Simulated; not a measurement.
Basis sets compared for Ga(C5H4Me) (C₆H₇Ga). Total charge 0; singlet. Geometry PBE-D4/def2-SVP. The program on 4 threads of Intel Xeon on a shared host; times are rough, and most runs start from earlier orbitals.

```xyz
14

C    -0.054   -0.527    0.118
C    -0.445   -1.914    0.539
C    -0.258    0.060   -1.173
C     0.338    1.361   -1.183
C     0.908    1.591    0.104
C     0.663    0.432    0.906
Ga   -1.525    1.449    0.417
H    -0.629   -1.975    1.630
H     0.362   -2.641    0.301
H    -1.360   -2.259    0.017
H    -0.772   -0.420   -2.016
H     0.352    2.058   -2.031
H     1.439    2.497    0.424
H     0.982    0.288    1.947
```

Binding counts from free atoms (C triplet, Ga doublet, H doublet) in the same basis, without a counterpoise term.

```json
{"level": "PBE-D4/def2-SVP", "functions": "151", "energy (Eh)": "-2156.7228", "HOMO (eV)": "-5.58", "LUMO (eV)": "-0.81", "binding per atom (eV)": "4.78", "wall time": "1.4 s"}
{"level": "PBE0-D4/def2-SVP", "functions": "151", "energy (Eh)": "-2156.7883", "HOMO (eV)": "-6.57", "LUMO (eV)": "-0.11", "binding per atom (eV)": "4.70", "wall time": "1.8 s"}
```

Task: Estimate the rows for PBE-D4/def2-TZVP (with forces), PBE0-D4/def2-TZVP.

Result: 
```csv
level,functions,energy (Eh),HOMO (eV),LUMO (eV),binding per atom (eV),wall time
PBE-D4/def2-TZVP (with forces),276,-2157.2153,-5.58,-0.89,4.72,3.3 s
PBE0-D4/def2-TZVP,276,-2157.2769,-6.53,-0.19,4.64,4.1 s
```
